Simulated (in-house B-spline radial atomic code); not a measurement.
Configurations of Ra⁷⁺, with energies counted from [Xe] 4f14 5d10 6s2 (6p1/2)1. Computed with a B-spline radial code for spherical atoms: Dirac-Hartree-Fock, average of each configuration as written, Fermi nucleus of rms radius 5.7211 fm. Energies include first-order Breit, QED and recoil terms.

Occupations are held fixed; configurations that lie above the ionisation limit could autoionise.

```tsv
configuration	E - E(ref) (eV)	highest orbital	its <r> (bohr)
[Xe] 4f14 5d10 6s2 (6p3/2)1	8.0202	6p3/2	1.854
[Xe] 4f14 5d10 6s2 (7g7/2)1	77.954	7g7/2	7.571
[Xe] 4f14 5d10 6s2 (10f7/2)1	84.585	10f7/2	13.26
[Kr] (4d3/2)3 (4d5/2)6 4f14 5s2 5p6 5d10 6s2 (6p3/2)1 8s1	704.92	8s1/2	4.51
[Kr] (4d3/2)3 (4d5/2)6 4f14 5s2 5p6 5d10 6s2 (6p3/2)1 9s1	716.5	9s1/2	6.541
```

Q: Order these further configurations by energy, lowest first.
A. [Kr] (4d3/2)4 (4d5/2)5 4f14 5s2 5p6 5d10 6s2 (6p1/2)1 (7p3/2)1
B. [Xe] 4f14 (5d3/2)4 (5d5/2)5 6s2 (6p3/2)1 9s1
C. [Xe] 4f14 5d10 6s1 (6p1/2)1 (9g9/2)1
D. [Xe] 4f14 5d10 6s1 (6p3/2)1 (7p1/2)1
E. [Xe] 4f14 5d10 6s2 (10d5/2)1

A: D (68.502 eV), E (81.973 eV), C (100.48 eV), B (138.94 eV), A (650.04 eV).

Q: How far above the reference does [Xe] 4f14 5d10 6s2 (10p1/2)1 lie?

A: 79.327 eV; its least bound orbital is 10p1/2 with <r> = 9.562 bohr.

Run times: 12 timed runs behind this took 1.6 to 2.2 s of wall time each (median 1.9 s), on one thread (processor not recorded).
